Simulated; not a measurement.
Db12+, 93 electrons, occupied as [Rn] 5f7 (the NIST ground configuration).

Method: scalar-relativistic Kohn-Sham, RPBE, spin-unpolarised, spherical densities, finite nucleus; Fermi nuclear charge, rms radius 5.96 fm (estimated from 0.836 A^(1/3) + 0.57 fm); computed with a radial shooting solver on a logarithmic mesh with Libxc functionals.

Energy parts (Ry):
| part | energy |
|---|---|
| total | -78809.7443 |
| kinetic | 99227.0022 |
| electron-nucleus | -203885.2101 |
| Hartree | 27037.0363 |
| exchange-correlation | -1188.5728 |

Orbitals (lengths in bohr, moments of r in powers of bohr; r(90%) holds 90 % of the orbital's charge):
| orbital | occ. | eigenvalue (Ry) | r(90%) | <1/r> |
|---|---|---|---|---|
| 1s | 2 | -11897.16 | 0.0208 | 159.7 |
| 2s | 2 | -2362.227 | 0.0730 | 37.73 |
| 2p | 6 | -1855.202 | 0.0743 | 28.72 |
| 3s | 2 | -634.0808 | 0.177 | 13.66 |
| 3p | 6 | -497.2992 | 0.192 | 11.20 |
| 3d | 10 | -402.4521 | 0.181 | 10.19 |
| 4s | 2 | -186.5826 | 0.367 | 5.994 |
| 4p | 6 | -142.1336 | 0.408 | 5.043 |
| 4d | 10 | -105.9647 | 0.430 | 4.537 |
| 4f | 14 | -70.65865 | 0.427 | 4.194 |
| 5s | 2 | -57.63800 | 0.720 | 2.823 |
| 5p | 6 | -42.95794 | 0.822 | 2.379 |
| 5d | 10 | -29.95087 | 0.940 | 2.044 |
| 6s | 2 | -20.93209 | 1.40 | 1.350 |
| 5f | 7 | -17.63755 | 1.15 | 1.661 |
| 6p | 6 | -16.41263 | 1.64 | 1.129 |

The highest occupied level is 6p at -223.31 eV. The electron density at the nucleus is 2.139e+07 e/bohr^3 (large components only). Summed over all electrons, <r^2> = 27.25 bohr^2, which gives a Langevin (diamagnetic) susceptibility term of -21.6 x 10^-6 cm^3/mol.

Cost: the run behind this needed 0.13 s of wall time on one thread (processor not recorded).
